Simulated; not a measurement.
The numbers below are computed, except where a source is named.
Se2+, configuration [Ar] 3d10 4s2 4p1 4d1 (not the ground configuration). Level of theory: Dirac Kohn-Sham, PBEsol, spin-unpolarised, spherical densities, finite nucleus; open shells fill j = l - 1/2 first; Fermi nuclear charge, rms radius 4.14 fm (a radial shooting solver on a logarithmic mesh with Libxc functionals).

X-ray form factor f0, the Fourier transform of the density (f0(0) = 32):

sin(theta)/lambda (1/angstrom)  f0 (electrons)
0.05                                    31.484
0.1                                     30.167
0.15                                    28.483
0.2                                     26.727
0.25                                    25.017
0.3                                     23.389
0.4                                     20.381
0.5                                     17.664
0.6                                     15.231
0.8                                     11.357
1                                        8.830
1.25                                     7.051
1.5                                      6.069
2                                        4.772

Time and hardware: the calculation behind this needed 0.09 s (wall time) on one thread (processor not recorded).
